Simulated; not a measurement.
PBE against B3LYP (VWN5) for WCl5 (SMILES [Cl][W]([Cl])([Cl])([Cl])[Cl]), multiplicity 2. Each level is taken at its own relaxed geometries (where no basis is named, def2-TZVP with def2 ECPs; DFT functionals carry a dispersion term only where D3 is named).

The structure compared is the lowest at B3LYP (VWN5) among those that both levels reach and that pass the checks made (modes over 15 cm⁻¹, clear bonding, no singlet with degenerate open orbitals and, where defined, T1 under 0.022 for singlets or 0.03 for open shells and <S²> within 0.1 of the pure value). Its geometry at B3LYP (VWN5):

```xyz
6

W     -0.0312    -0.0253     0.0003
Cl     1.8298    -0.3512    -1.2469
Cl     0.9724    -1.1823     1.7593
Cl    -0.9703     1.1846    -1.7589
Cl    -1.7532    -1.4744    -0.0237
Cl    -0.0474     1.8487     1.2698
```
Charge 0, spin multiplicity 2.

```tsv
quantity	PBE	B3LYP (VWN5)	PBE − B3LYP (VWN5)
shortest Cl–W bond (Å)	2.249	2.251	-0.001
longest Cl–W bond (Å)	2.327	2.333	-0.006
highest mode (cm⁻¹)	406	409	-3
harmonic zero-point energy (kcal/mol)	3.86	3.90	-0.03
```

The ab initio and DFT runs are unrestricted. Only some starts were tried; other isomers or loose complexes may lie lower. Modes are matched by rank, not by symmetry. 

B3LYP (VWN5) is itself an approximate functional, so these are differences between two approximations. Differences are taken before rounding.
Like structures have the same bonds, angles within 12° and torsions within 30°; open shells and d-metal species must also agree within 0.045 Å and 12 % in the top mode, and such a diatomic may not be both longer by over 0.015 Å and stiffer by over 3 % at one level, to screen out the grossest mismatches of electronic state.
Spin–orbit coupling is left out, which matters for heavy atoms. The multiplicity was held at 2; other spin states were not compared, and one may lie lower.
Bonds are judged by distance (1.2 times the sum of covalent radii, 1.32 for bridging hydrogen, 1.5 where pieces are held stiffly; atoms across a flat four-ring of two O, N, S or halogen bridges, and doubly bridged s-block atoms, are not joined).
